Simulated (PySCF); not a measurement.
Question: Write Cartesian coordinates for `N#CC(C#N)[C@@H](Cl)C[SiH3]` as optimised with GFN2-xTB.

Answer: 
```xyz
16
C5H7ClN2Si angstrom
N      2.416    2.058   -0.915
C      2.096    0.998   -0.638
C      1.666   -0.343   -0.292
C      2.117   -0.646    1.054
N      2.465   -0.877    2.116
C      0.127   -0.444   -0.403
Cl    -0.327   -2.164   -0.152
C     -0.604    0.437    0.585
Si    -2.498    0.167    0.554
H      2.139   -1.053   -0.984
H     -0.167   -0.203   -1.429
H     -0.224    0.249    1.591
H     -0.369    1.477    0.347
H     -2.906    0.049   -0.847
H     -2.836   -1.040    1.301
H     -3.103    1.345    1.171
```

Orientation and origin are arbitrary. Atoms count from 1 in this order. The C–C distances run from 1.450 Å (C2–C3, drawn single) to 1.546 Å (C3–C6, drawn single), a spread of 0.096 Å. Of the pairs four or more bonds apart, C4···H12 is among the closest relative to their van der Waals radii: 2.56 Å, 88 % of the sum of Bondi's values. Si9 (SiH3 silicon) is tetrahedral (angles from 106.8° to 111.0°).

Bonds between heavy atoms (Å): N1≡C2 1.141, C2–C3 1.450, C3–C4 1.451, C4≡N5 1.141, C3–C6 1.546, C6–Cl7 1.796, C6–C8 1.512, C8–Si9 1.913.

Structure optimised with GFN2-xTB, isolated species.

Point group: C1 (no symmetry element, even within 0.4 Å). Not checked by GFN2-xTB frequencies. The numbers are those of one conformer (C2–C3–C6–Cl7 173°, C3–C6–C8–Si9 -174°).

These are computed values.

The TDDFT CAM-B3LYP/def2-SVPD run behind this (16 atoms in its input) took 2.7 min on one thread of Arm Neoverse N1, with a peak memory of 1.2 GiB. The host was shared, so the time is rough.
